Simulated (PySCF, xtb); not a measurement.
C₄H₁₀O, SMILES CCOCC.

xtb with GFN2-xTB at its own geometry gives an orbital gap of 11.58 eV and a dipole moment of 1.41 D.

Geometry optimised at PBE0-D3(BJ)/def2-SVP. The values are those of a single conformer.

What does PBE/def2-TZVP (PySCF) give? (The exact figures need the calculation; the answer reports its results.)

gap 6.25 eV (levels -5.73 and 0.52 eV), dipole 1.02 D.
